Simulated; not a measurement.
Reactions of CH$_{6}$FGeNS (`[NH2][GeH2][S]CF`).

Program: an electronic-structure code. Geometries: PBE0-D4/def2-TZVP. ΔE: electronic, gas phase. CCSD(T)/CBS adds triple-zeta CCSD(T) − MP2 to the extrapolated MP2 energy (def2 sets, frozen cores). This one scheme is used for every species. Functionals use def2-TZVPP. For Ge outer-core shells are correlated without core-valence functions, which leaves a few kJ/mol of doubt a bond. Scalar relativity is left out up to krypton. Each species was taken in one conformer, which may not be the lowest.

```tsv
reaction	CCSD(T)/CBS(def2) (kJ/mol)
`[NH2][GeH2][S]CF` + `N[SiH](O)F` → `[NH2][GeH2][O][SiH](N)F` + `FCS`	-3
`[NH2][GeH2][S]CF` + `OBO` → `[NH2][GeH2][B](O)O` + `FCS`	77
`[NH2][GeH2][S]CF` + `BC` → `[NH2][GeH3]` + `CBSCF`	?
`[NH2][GeH2][S]CF` + H₂ → `[NH2][GeH3]` + `FCS`	43
`[NH2][GeH2][S]CF` + `[NH2][GeH2][OH]` → `[NH2][GeH2][O][GeH2][NH2]` + `FCS`	-4
```

Problem. Fill in the missing values. (Estimate.)

Solution. The program gave: `[NH2][GeH2][S]CF` + `BC` → `[NH2][GeH3]` + `CBSCF`: -40.2 kJ/mol.

Largest T1 diagnostic: 0.013, for `OBO`.

Wall times of runs on species here: PBE0-D4/def2-TZVP vibrational analysis (7 runs), 0.15 s to 2.2 min each. They ran on 2 to 4 threads of AMD EPYC 7R13 or Arm Neoverse V1 (where recorded). Some shared hosts; development build.
